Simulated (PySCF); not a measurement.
Compound: C₄H₅Ga.
Structure used (PBE0-D3(BJ)/def2-SVP), in Å, numbered top down from 1:
```xyz
10
C4H5Ga angstrom
C     -2.2883    0.9080    0.1204
C     -1.5919   -0.2356    0.2139
C     -0.1737   -0.3023    0.2692
C      1.0496   -0.3850    0.3177
Ga     2.9547   -0.4998    0.4010
H     -1.7860    1.8778    0.0796
H     -3.3802    0.8971    0.0847
H     -2.1268   -1.1925    0.2536
H      3.6051   -1.8984    0.6596
H      3.7880    0.8095    0.2080
```

Computed with PBE0-D3(BJ)/def2-SVP geometry optimisation, gas phase in PySCF.

(1) Which atoms are bound to Ga5, and at what distances?

(2) List the angles at Ga5.

(3) What is the shape at Ga5?

(4) What are the other bond lengths?

(5) Give some angles away from the centre.

## Answers

(1) 3 atoms: H9 1.564 Å, H10 1.564 Å, C4 1.910 Å. The nearest atom not counted as bound is C3, at 3.14 Å.

(2) 
```tsv
angle	degrees	distance of the outer atoms (Å)
H9–Ga5–H10	123.2	2.75
C4–Ga5–H10	118.4	2.99
C4–Ga5–H9	118.4	2.99
```

(3) Planar: angles 123.2°, 118.4° and 118.4°, sum 360.0°, 0.00 Å off the plane of its three neighbours.

(4) C1=C2 1.342 Å; C2–C3 1.421 Å; C3≡C4 1.227 Å; C1–H6 1.093 Å; C1–H7 1.093 Å; C2–H8 1.097 Å.

(5) C1–C2–C3 124.1°, C2–C3–C4 178.8°, C3–C4–Ga5 179.5°.

Point group: near Cs, missed by 0.20 Å at most; the miss may be what the optimiser left on a soft mode. Charge 0, singlet. No PBE0-D3(BJ)/def2-SVP frequencies stand behind this structure, so it isn't proved a minimum.

Timing: the PBE0-D3(BJ)/def2-SVP geometry optimisation behind this (10 atoms in its input) needed 40 s of wall time on one thread of Arm Neoverse V2, with a peak memory of 0.44 GiB. The host was shared, so the time is rough.
